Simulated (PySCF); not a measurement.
# Field gradients at the hydrogen positions

Species: C₄H₅BCl₂.
Geometry (PBE0-D3(BJ)/def2-SVP, Å), atoms numbered from 1 in this order:
```
atom  x, y, z in Å
C1    -2.055    0.238    0.168
C2    -0.990   -0.832    0.401
C3     0.371   -0.359    0.221
C4     1.509    0.057    0.068
B5     2.915    0.560   -0.118
Cl6    3.228    2.265   -0.373
Cl7    4.271   -0.552   -0.086
H8    -1.925    1.080    0.863
H9    -1.998    0.634   -0.856
H10   -3.060   -0.183    0.320
H11   -1.149   -1.691   -0.275
H12   -1.074   -1.243    1.422
```

Level: PBE0/pcSseg-1 (PySCF, non-relativistic); Q(2H) = 0.00286 b; rigid geometry, the same for H and D, with no vibrational averaging.

Question: Give the electric field gradient Vzz (the principal value of largest size), its asymmetry and the 2H coupling at each hydrogen.

Answer: 
```tsv
atom	bonded to	bond length (Å)	Vzz (au)	η	χzz (kHz)
H8	C1	1.100	0.2905	0.04	195
H9	C1	1.100	0.2905	0.04	195
H10	C1	1.100	0.2922	0.03	196
H11	C2	1.104	0.2803	0.03	188
H12	C2	1.104	0.2800	0.03	188
```

Geometry: PBE0-D3(BJ)/def2-SVP; no solvent, vibrations or thermal averaging. With a basis this small, the couplings can be 20 % off.

Time and hardware: the PBE0/pcSseg-1 NMR shielding run behind this (12 atoms in its input) took 30 s of wall time on one thread of Arm Neoverse N1, with a peak memory of 0.93 GiB. The host was shared with other jobs.
